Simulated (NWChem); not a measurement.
```tsv
	SMILES	formula	geometry optimised at
A	[SiH3][TeH]	SiH4Te	PBE0/def2-SVP
B	OB(I)I	BHOI2	PBE0/def2-SVP
C	IB(O)F	BHOIF	PBE0/def2-SVP
D	[OH][SnH2][Br]	SnH3OBr	PBE0/def2-SVP
```

Rank by static isotropic polarisability, lowest first, as NWChem gives it at CAM-B3LYP/def2-SVPD; def2 core potentials past Kr. Flexible species stand in one conformer each, which need not be the lowest.

C (52.2 bohr³), D (66.4 bohr³), A (73.2 bohr³), B (87.6 bohr³)
